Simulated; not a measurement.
Reactions of `C[O][GaH][SeH]`.

Program: an electronic-structure code. Geometries: PBE0-D4/def2-TZVP. ΔE: electronic, gas phase. CBS: MP2 limit from def2 TZ/QZ plus the TZ coupled-cluster correction, frozen cores. This one scheme is used for every species. DFT in def2-TZVPP. For Ga, Ge, Se outer-core shells are correlated without core-valence functions, which leaves a few kJ/mol of doubt a bond. Scalar relativity is left out up to krypton. One conformer a species, not always the lowest.

```tsv
reaction	B2PLYP (kJ/mol)	ωB97X-V (kJ/mol)	ωB97M-V (kJ/mol)	CCSD(T)/CBS(def2) (kJ/mol)
`C[O][GaH][SeH]` + `NCF` → `CNCF` + `[OH][GaH][SeH]`	-28	-29	-30	-31
`C[O][GaH][SeH]` + `[SiH3]P` → `P[SiH2][SeH]` + `C[O][GaH2]`	49	44	43	46
`C[O][GaH][SeH]` + `N=C=C[SiH3]` → `N=C=C([SiH3])[SeH]` + `C[O][GaH2]`	150	148	148	152
`C[O][GaH][SeH]` + `O[SiH](F)[NH][GeH3]` → `C[N]([GeH3])[SiH](O)F` + `[OH][GaH][SeH]`	-16	-18	-20	-21
`C[O][GaH][SeH]` + H₂Se → `[SeH][SeH]` + `C[O][GaH2]`	106	105	104	112
`C[O][GaH][SeH]` + `BN[SiH3]` → `[SiH3]NB[SeH]` + `C[O][GaH2]`	45	42	42	44
`C[O][GaH][SeH]` + `CC(O)F` → `CC(O)(F)[SeH]` + `C[O][GaH2]`	155	149	148	155
```

Largest T1 diagnostic: 0.015, for `C[O][GaH2]`.

Wall times of runs on species here: PBE0-D4/def2-TZVP vibrational analysis (14 runs), 4.5 s to 3.9 min each. They ran on 2 to 4 threads of various AMD EPYC, Arm Neoverse and Intel Xeon processors (where recorded), plus one NVIDIA H100 GPU for one of the runs. Some shared hosts and GPUs; development build.
